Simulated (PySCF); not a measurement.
Spectrum to structure. Theory: TDDFT PBE0/def2-SVPD, vertical, gas phase, core orbitals frozen in the response in PySCF 2.14.0, density-fitted response routines. Geometries: GFN2-xTB, one conformer each.

```tsv
state	ν̃ (cm⁻¹)	f	main configurations (H = HOMO, L = LUMO)
S1	55940	0.022	H→L (82%), H→L+1 (15%)
S2	61180	0.0024	H→L+1 (77%), H→L (15%)
S3	62230	0.0032	H→L+2 (92%)
S4	67240	0.021	H→L+3 (93%)
S5	70610	0.0074	H→L+4 (56%), H→L+5 (34%)
S6	71330	0.0073	H→L+5 (57%), H→L+4 (31%)
S7	73890	0.0026	H→L+6 (79%)
S8	75110	0.0025	H-1→L (79%), H-1→L+1 (18%)
```

Task: Which structure fits?
A. `CC[C@H](N)C(F)(F)F`
B. `c1nncc(c1C#N)C`
C. `N#CC1=CC(N)=NC=C1`

Result: A. Its S1, at 6.94 eV, is the highest among the candidates; the nearest of the others has S1 at 4.18 eV. S1 is HOMO→LUMO (82%), HOMO→LUMO+1 (15%). Löwdin shares by element: HOMO nitrogen 64%, carbon 16% or more, hydrogen 6% or more (atoms not listed hold the other 15%); LUMO carbon 19% or more, hydrogen 18% or more (atoms not listed hold the other 63%). At the same level the other candidates give, for their lowest levels:
- `Cc1cnncc1C#N`: 3.06 eV (f 0.002); 3.83 eV (f 0.001); 5.35 eV (f 0.031); 5.38 eV (f 0.001); 5.78 eV (f 0.167); T1 2.41 eV; HOMO -7.19, LUMO -2.56 eV
- `N#Cc1ccnc(N)c1`: 4.18 eV (f 0.066); 4.65 eV (f 0.002); 5.62 eV (f 0.070); 5.75 eV (f 0.000); 6.15 eV (f 0.082); T1 3.15 eV; HOMO -6.89, LUMO -1.90 eV

Shape of the structure used: `[CH3:1][CH2:2][C@H:3]([NH2:4])[C:5]([F:6])([F:7])[F:8]`: C1–C2–C3–N4 -158°, C2–C3–C5–F6 177°, H–N4–C3–C2 179°, H–N4–C3–C2 -60°.
Triplets come from the Tamm–Dancoff approximation.

Timing: 3 timed runs behind this (TDDFT PBE0/def2-SVPD; inputs of 14 to 16 atoms) took 45 s to 1.9 min of wall time each, on one thread of Intel Xeon at 2.5 GHz (where recorded). Some hosts were shared, so the times are rough.
